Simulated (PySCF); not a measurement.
# The third ionisation energy along the noble gases

Calculated with PySCF 2.14 from differences of total energies of unrestricted determinants, without spin-orbit coupling. Values in eV. The last column holds reference values (NIST; (s) semi-empirical, (t) theoretical, else measured). Unmarked ones compare directly (S terms, centres of terms, or small fine structure); those marked * lie between the lowest fine-structure levels and include a spin-orbit shift.

```csv
element,configurations,LDA,r2SCAN,MP2 (valence),SCS-MP2 (valence and next inner shell),CCSD (valence),CCSD(T) (valence),reference
"Ne (aug-cc-pwCVTZ, non-relativistic)",[He] 2s2 2p4 → [He] 2s2 2p3,63.609,63.600,63.036,63.171,63.066,63.086,63.423 *
"Ar (aug-cc-pwCVTZ, non-relativistic)",[Ne] 3s2 3p4 → [Ne] 3s2 3p3,40.857,40.701,40.228,40.357,40.341,40.369,40.735 ± 0.012 (s) *
"Kr (aug-cc-pwCVTZ-PP with ECP10MDF, ECP)",[Ar] 3d10 4s2 4p4 → [Ar] 3d10 4s2 4p3,35.735,35.588,35.086,35.279,35.207,35.231,35.838 ± 0.02 *
"Xe (aug-cc-pwCVTZ-PP with ECP28MDF, ECP)",[Kr] 4d10 5s2 5p4 → [Kr] 4d10 5s2 5p3,30.830,30.538,30.052,30.281,30.192,30.217,31.05 ± 0.04 (s) *
"Rn (aug-cc-pwCVTZ-PP with ECP60MDF, ECP)",[Xe] 4f14 5d10 6s2 6p4 → [Xe] 4f14 5d10 6s2 6p3,29.051,28.617,28.199,28.472,28.333,28.357,29.4 ± 1 (s) *
```

For Rn a determinant mixes LS terms or the coupling is close to jj, so these rows are model values.

"Valence" correlates the outer s and p shells and, in groups 3 to 12 and the f block, the outer d or f shell, open or full, or the next shell where the ion has no valence electron left; the wider scheme adds the next inner shell.
